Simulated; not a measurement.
All-electron atom: Sb3+ in [Kr] 4d10 5p2 (not the ground configuration). Method: scalar-relativistic Kohn-Sham, LDA (Slater exchange, Perdew-Wang correlation), spin-unpolarised, spherical densities, finite nucleus; Fermi nuclear charge, rms radius 4.6802 fm; computed with a radial shooting solver on a logarithmic mesh with Libxc functionals.

Local quantities along the radius. ELF = 1/(1 + alpha^2) is the electron localisation function; alpha = (tau - tau_W)/tau_unif compares the Pauli kinetic energy density with that of the uniform gas; r v_xc is r times the local exchange-correlation potential (hartree bohr); 4 pi r^2 rho is in e/bohr. tau is taken from the large components.

r (bohr),ELF,alpha,r v_xc,4 pi r^2 rho
0.002297,0.999,0.02507,-0.1068,6.899
0.003064,0.999,0.02743,-0.1369,10.89
0.004054,0.999,0.03129,-0.1729,16.55
0.005363,0.999,0.03767,-0.2159,24.35
0.007154,0.998,0.04891,-0.2673,34.63
0.009465,0.995,0.06873,-0.3229,46.08
0.01262,0.988,0.1090,-0.3824,57.28
0.0167,0.964,0.1942,-0.4372,64.52
0.0221,0.866,0.3933,-0.4828,65.48
0.02948,0.580,0.8516,-0.5191,60.75
0.039,0.334,1.411,-0.5594,57.16
0.05202,0.391,1.247,-0.6380,63.29
0.06883,0.648,0.7377,-0.7507,77.65
0.09107,0.754,0.5715,-0.8493,84.53
0.1215,0.572,0.8655,-0.8905,72.36
0.1607,0.320,1.459,-0.9191,59.41
0.2143,0.530,0.9423,-1.049,65.65
0.2836,0.759,0.5628,-1.169,68.02
0.3753,0.617,0.7872,-1.121,44.21
0.5005,0.189,2.075,-1.003,22.85
0.6622,0.565,0.8769,-1.126,24.01
0.8832,0.774,0.5410,-1.231,22.93
1.169,0.592,0.8293,-1.127,12.57
1.546,0.228,1.839,-0.9221,4.742
2.062,0.145,2.433,-0.7766,1.900
2.729,0.249,1.737,-0.6802,0.8565
3.64,0.146,2.420,-0.5074,0.2198
4.816,0.014,8.312,-0.2890,0.02290
6.372,0.000,69.44,-0.1120,0.0007021

On this mesh the ELF has minima near r = 0.045, 0.16, 0.50, 2.1 bohr, which separate the shells, and maxima near 0.091 (0.75), 0.28 (0.76), 0.88 (0.77), 2.7 (0.25).

Cost: the calculation behind this took 0.13 s of wall time on one thread (processor not recorded).
